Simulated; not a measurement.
Reactions of BClH3Sb (`Cl[BH][SbH2]`).

Calculated with an electronic-structure code (gas phase, PBE0-D4/def2-TZVP geometries, no zero-point term in ΔE). CBS: MP2 limit from def2 TZ/QZ plus the TZ coupled-cluster correction, frozen cores. This one scheme is used for every species, atoms too. DFT in def2-TZVPP. Open shells (•) are unrestricted, without spin–orbit coupling. Spin–orbit coupling would lower the free atoms: a little for B, Cl. Elements past krypton have def2 core potentials. For Sb outer-core shells are correlated without core-valence functions, so the limit isn't a true one: a few kJ/mol of doubt a bond, and 10 to 20 or more in all where bonds break to atoms. One conformer a species, not always the lowest.

```tsv
reaction	CCSD(T)/CBS(def2) (kcal/mol)
`Cl[BH][SbH2]` + `N[SiH3]` → `[SiH3][NH][SbH2]` + `BCl`	4.2
`Cl[BH][SbH2]` + `CB[SiH3]` → `CB([SiH3])BCl` + stibine	2.4
`Cl[BH][SbH2]` + ethane → `C[CH2][SbH2]` + `BCl`	8.3
`Cl[BH][SbH2]` + silanol → `[SiH3][O][SbH2]` + `BCl`	0.4
`Cl[BH][SbH2]` → B• + Cl• + 3 H• + Sb•	?
`Cl[BH][SbH2]` + CH₄ → `C[BH][SbH2]` + HCl	?
```

Fill in the missing values. (An estimate is asked.)

The calculation gave: `Cl[BH][SbH2]` → B• + Cl• + 3 H• + Sb•: +384.4 kcal/mol; `Cl[BH][SbH2]` + CH₄ → `C[BH][SbH2]` + HCl: +21.8 kcal/mol.

Largest T1 diagnostic: 0.015, for `Cl[BH][SbH2]`.

Wall times of runs on species here (2 to 12 atoms): PBE0-D4/def2-TZVPP single point (14 runs), 0.2 to 4.1 s each; PBE0-D4/def2-TZVP vibrational analysis (13 runs), 1.5 s to 3 min each. They ran on 2 to 4 threads of Arm Neoverse V1 or Arm Neoverse V2 (where recorded). Some hosts were shared with other jobs. The program was a development build.
